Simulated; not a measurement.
Reactions of CH₅B₂I, SMILES `BB(C)I`.

Computed with an electronic-structure code on PBE0-D4/def2-TZVP structures; ΔE is electronic, products minus reactants. CCSD(T)/CBS adds triple-zeta CCSD(T) − MP2 to the extrapolated MP2 energy (def2 sets, frozen cores). This one scheme is used for every species, atoms too. DFT in def2-TZVPP. B3LYP here is the variant with VWN-RPA as its local correlation; programs differ in this. No spin–orbit coupling; open shells (•) take unrestricted orbitals. Spin–orbit coupling would lower the free atoms: a little for B, C; strongly for I. Elements past krypton have def2 core potentials. Bonds to Ge, I are less sure, by a few kJ/mol each and by 10 to 20 or more in all where they break to atoms, as the def2 sets lack core-valence functions. Scalar relativity is left out up to krypton. Each species was taken in one conformer, which may not be the lowest. Close contacts that the SMILES don't draw, and that count in the energies: I···B 2.66 Å in `BB(C)I`.

```tsv
reaction	CCSD/CBS(def2) (kJ/mol)	PBE0-D4 (kJ/mol)	B3LYP-D4 (kJ/mol)	CCSD(T)/def2-SVP (kJ/mol)
`BB(C)I` + H–F → `BB(C)F` + HI	-44	-33	-50	-74
`BB(C)I` + H₂ → `CBI` + BH₃	-18	3	-8	-24
`BB(C)I` + `N=C(F)S` → `B/N=C(/F)S` + `CBI`	-110	-106	-119	-133
`BB(C)I` → 2 B• + C• + 5 H• + I•	3069	3160	3135	2976
`BB(C)I` + H₂ → `BBC` + HI	66	77	67	59
`BB(C)I` + `[NH2][GeH3]` → `B[NH][GeH3]` + `CBI`	-147	-135	-146	-170
```

Question: Give the CCSD(T)/CBS values in the same order. (Best estimate.)

Answer: The calculation gave: -34, -9, -107, 3112, 78, -144 kJ/mol.

Largest T1 diagnostic: 0.015, for `B/N=C(/F)S`.

Wall-clock times of runs on species here (2 to 9 atoms): CCSD(T)/def2-SVP single point (12 runs), 0.1 to 4.3 s each; B3LYP-D4/def2-TZVPP single point (12 runs), 0.1 to 4.1 s each; PBE0-D4/def2-TZVP relaxation (12 runs), 0.15 to 50 s each; PBE0-D4/def2-TZVP vibrational analysis (12 runs), 0.15 s to 1.8 min each. They ran on 2 threads of various AMD EPYC, Arm Neoverse and Intel Xeon processors (where recorded). Some hosts were shared, so the times are rough. The program was a development build.
